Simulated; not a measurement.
Born–Oppenheimer molecular dynamics of CH₁₁FN₂Si (16 atoms, charge 0, multiplicity 1). It starts from a rough guess of a transition structure, not a stationary point.

Theory: UHF/STO-3G.

```json
{
 "ensemble": "NVE (velocity Verlet)",
 "time step": "0.5 fs",
 "steps asked": "150",
 "starting velocities drawn for": "1000 K",
 "seed": "430871"
}
```

First frame:

```xyz
16
Properties=species:S:1:pos:R:3
Si -0.495 0.661 -1.049
C 0.823 -1.060 -0.905
H -1.389 -0.086 -1.980
H 0.103 1.681 -1.896
N -1.657 0.859 0.214
H 0.730 0.773 1.214
F 0.724 1.535 0.279
H 0.498 -0.800 0.433
N 0.571 -0.450 1.721
H 0.883 -1.032 -1.995
H 1.868 -0.965 -0.605
H 0.449 -2.069 -0.718
H -1.544 1.616 0.868
H -2.625 0.742 -0.024
H 1.354 -0.834 2.224
H -0.294 -0.570 2.221
```

Q: How far do the bonds stretch over the last three quarters of this one trajectory? (Pairs bonded in most of those frames.)

A: 
```json
{"bond": "Si1–C2", "mean (Å)": "1.867", "spread (Å)": "0.110", "shortest": "1.71", "longest": "2.06"}
{"bond": "Si1–H3", "mean (Å)": "1.432", "spread (Å)": "0.041", "shortest": "1.37", "longest": "1.49"}
{"bond": "Si1–H4", "mean (Å)": "1.428", "spread (Å)": "0.014", "shortest": "1.40", "longest": "1.46"}
{"bond": "Si1–N5", "mean (Å)": "1.739", "spread (Å)": "0.067", "shortest": "1.61", "longest": "1.84"}
{"bond": "C2–H10", "mean (Å)": "1.087", "spread (Å)": "0.026", "shortest": "1.04", "longest": "1.13"}
{"bond": "C2–H11", "mean (Å)": "1.085", "spread (Å)": "0.029", "shortest": "1.03", "longest": "1.13"}
{"bond": "C2–H12", "mean (Å)": "1.086", "spread (Å)": "0.023", "shortest": "1.05", "longest": "1.13"}
{"bond": "N5–H13", "mean (Å)": "1.020", "spread (Å)": "0.017", "shortest": "0.98", "longest": "1.05"}
{"bond": "N5–H14", "mean (Å)": "1.022", "spread (Å)": "0.026", "shortest": "0.98", "longest": "1.08"}
{"bond": "H6–F7", "mean (Å)": "0.996", "spread (Å)": "0.107", "shortest": "0.82", "longest": "1.15"}
{"bond": "H8–N9", "mean (Å)": "1.053", "spread (Å)": "0.080", "shortest": "0.89", "longest": "1.26"}
{"bond": "N9–H15", "mean (Å)": "1.083", "spread (Å)": "0.124", "shortest": "0.86", "longest": "1.27"}
{"bond": "N9–H16", "mean (Å)": "1.049", "spread (Å)": "0.068", "shortest": "0.93", "longest": "1.17"}
```

Mean temperature of the second half: 2107 K. The conserved energy stayed within 3.3 meV per atom of its start (net change -1.1 meV per atom), so there is no drift, though single steps change it by up to 56 meV in the whole system, a sign of fast motions only just resolved. The system heated up, since it started high on the potential surface and ran downhill. A run of 0.075 ps of so small a system gives no equilibrium averages. The orbitals stay closed-shell, which can raise the energy where a bond breaks towards radicals; this wasn't checked here. Limits of this set-up: minimal basis.

The run took 2.4 min on 1 thread of Arm Neoverse V2, on a shared host, peak memory 0.11 GiB.
